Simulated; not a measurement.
Task: All-electron atom: the lawrencium ion Lr68+ in [Ar] 3d10 4s2 4p5. All-electron calculation, Dirac Kohn-Sham, PBE, spin-unpolarised, spherical densities, point nucleus; open shells are shared between the two j in proportion to 2j + 1. Program: a radial shooting solver on a logarithmic mesh with Libxc functionals. Some entries of the table are withheld. Estimate them.

orbital     occ.  eigenvalue (Ry)  r(max) (bohr)
1s1/2          2        -11632.47       0.006450
2s1/2          2        -2531.157        0.04029
2p1/2          2        -2458.700        0.02768
2p3/2          4        -1954.221        0.03816
3s1/2          2              (1)         0.1140
3p1/2          2        -853.7318         0.1047
3p3/2          4        -729.7065         0.1246
3d3/2          4        -685.3263        0.09467
3d5/2          6        -661.7657        0.09971
4s1/2          2        -427.5160            (2)
4p1/2    1.66667        -413.5572         0.2352
4p3/2    3.33333        -370.5047         0.2659
4d3/2          0              (3)         0.2484
4d5/2          0              (4)         0.2561
5s1/2          0        -250.8526         0.4258

Result: 
(1) 3s1/2 eigenvalue (Ry): -885.0417
(2) 4s1/2 r(max) (bohr): 0.2412
(3) 4d3/2 eigenvalue (Ry): -350.9575
(4) 4d5/2 eigenvalue (Ry): -342.5911

Time and hardware: the calculation behind this took 0.1 s on one thread (processor not recorded).
